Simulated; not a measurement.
Species: Th XXII. Configuration: [Kr] 4d10 4f14 5s2 5p5.75 5d1 6s0.25 (fractional occupations, a model configuration).

Method: scalar-relativistic Kohn-Sham, PBEsol, spin-polarised, spherical densities, point nucleus; open shells are filled with parallel spins first (spin-orbit coupling, left out, can overturn this in heavy ions); computed with a radial shooting solver on a logarithmic mesh with Libxc functionals.

Energy parts (hartree):
| part | energy |
|---|---|
| total | -26281.1809 |
| kinetic | 30694.7735 |
| electron-nucleus | -65141.2728 |
| Hartree | 8594.2195 |
| exchange-correlation | -428.9011 |

Orbitals (lengths in bohr, moments of r in powers of bohr; <r^-3> diverges for s and p1/2; r(max) is where P^2 peaks; r(90%) holds 90 % of the orbital's charge):
orbital  occ.  eigenvalue (hartree)    r(max)  r(90%)  <r^-3>
1s up       1             -4061.040  0.008439  0.0260       -
1s down     1             -4061.036  0.008439  0.0260       -
2s up       1             -767.3137   0.04992  0.0924       -
2s down     1             -767.3018   0.04992  0.0924       -
2p up       3             -644.7443   0.04243  0.0897   43310
2p down     3             -644.7331   0.04243  0.0897   43310
3s up       1             -205.0609    0.1411   0.224       -
3s down     1             -205.0538    0.1411   0.224       -
3p up       3             -170.8463    0.1434   0.234   10430
3p down     3             -170.8387    0.1434   0.234   10430
3d up       5             -140.2918    0.1170   0.220    1182
3d down     5             -140.2817    0.1170   0.220    1182
4s up       1             -63.98179    0.3142   0.473       -
4s down     1             -63.96870    0.3143   0.473       -
4p up       3             -52.74944    0.3347   0.512    2735
4p down     3             -52.73618    0.3348   0.512    2735
4d up       5             -41.15348    0.3376   0.543   282.5
4d down     5             -41.13783    0.3377   0.543   282.6
4f up       7             -28.75025    0.2937   0.562   63.12
4f down     7             -28.73296    0.2936   0.561   63.18
5s up       1             -26.06134    0.6447   0.931       -
5s down     1             -25.98720    0.6439   0.930       -
5p up       3             -22.30001    0.7056    1.02   748.5
5p down  2.75             -22.21498    0.7047    1.02   751.8
5d up       1             -18.11613    0.7729    1.14   72.98
5d down     0             -18.02453    0.7719    1.14   73.22
6s up    0.25             -14.09177     1.179    1.60       -
6s down     0             -14.01638     1.180    1.60       -

The highest occupied level is 6s up at -383.46 eV. The configuration is held as typed, so some empty levels lie below it. The density falls to 0.001 e/bohr^3 at r = 1.86 bohr. Summed over all electrons, <r^2> = 10.79 bohr^2, which gives a Langevin (diamagnetic) susceptibility term of -8.54 x 10^-6 cm^3/mol. Spin moment in Bohr magnetons: 1.5.

The calculation behind this took 0.34 s on one thread (processor not recorded).
